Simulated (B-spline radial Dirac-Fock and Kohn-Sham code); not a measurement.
**Photoabsorption cross section of Bk³⁺ by shell**

System: berkelium as Bk³⁺, configuration 1s2 2s2 2p6 3s2 3p6 3d10 4s2 4p6 4d10 4f14 5s2 5p6 5d10 5f7 6s2 6p6 6d1 (not the ground configuration).

The run's input, task.json:

```json
{"items": [{
  "Z": 97,
  "q": 3,
  "cfg": [[1, 0, 2], [2, 0, 2], [2, 1, 6], [3, 0, 2], [3, 1, 6], [3, 2, 10], [4, 0, 2], [4, 1, 6], [4, 2, 10], [4, 3, 14], [5, 0, 2], [5, 1, 6], [5, 2, 10], [5, 3, 7], [6, 0, 2], [6, 1, 6], [6, 2, 1]],
  "A": 247,
  "rrms": 5.8153,
  "do": ["binding", "quiet", "photo", "scan"],
  "hv": [80, 100, 150, 286.0, 400, 1680.0, 2820.0, 4980.0, 5414.7, 9251.7, 66800.0, 90900.0, 100000, 123000.0, 150000, 177000.0]
}]}
```

Command: `python xray_run.py task.json out`

Calculated with a B-spline atomic structure program, using Dirac-Hartree-Slater photoionisation with all multipoles and Dirac-Fock thresholds.

Computed thresholds (eV): K 131591.1, L1 25308.7, L2 24412.7, L3 19476.8, M1 6597.0, M2 6190.5, M3 5028.1, M4 4398.1, M5 4172.4, N1 1798.0, N2 1611.2, N3 1297.4, N4 1002.4, N5 945.8, N6 555.5, N7 540.6, O1 447.5, O2 370.1, O3 292.2, O4 176.0, O5 164.2, O6 41.99, O7 40.36, P1 95.43, P2 69.67, P3 55.43, P4 29.06, P5 28.27.

```
photon energy (eV)  total (b)  K (%)  L (%)  M (%)  N (%)  O (%)  P (%)
                80  1.695e+07      –      –      –      –   90.2    9.8
               100  1.126e+07      –      –      –      –   91.2    8.8
               150  2.203e+06      –      –      –      –   83.6   16.4
               286     519700      –      –      –      –   78.3   21.7
               400     826200      –      –      –      –   91.3    8.7
              1680  1.305e+06      –      –      –   86.9   12.3    0.8
              2820     436100      –      –      –   84.9   14.1    1.0
              4980     370100      –      –   68.4   26.1    5.1    0.4
            5414.7     351600      –      –   72.8   22.4    4.4    0.4
            9251.7     102500      –      –   74.7   20.3    4.4    0.5
             66800       2367      –   74.8   18.6    5.1    1.3    0.2
             90900       1042      –   74.9   18.5    5.1    1.3    0.2
            100000      807.4      –   74.9   18.5    5.1    1.3    0.2
            123000      464.0      –   75.0   18.4    5.1    1.3    0.2
            150000       1108   75.3   18.5    4.5    1.2    0.3    0.1
            177000      730.0   75.9   18.1    4.4    1.2    0.3    0.1
```

**Question.** With what power of the photon energy does the total fall between 150000 and 177000 eV?

**Answer.** As E^-2.52. The non-relativistic Born limit for an s electron far above threshold is E^-3.5; near threshold and at relativistic energies the fall is slower.
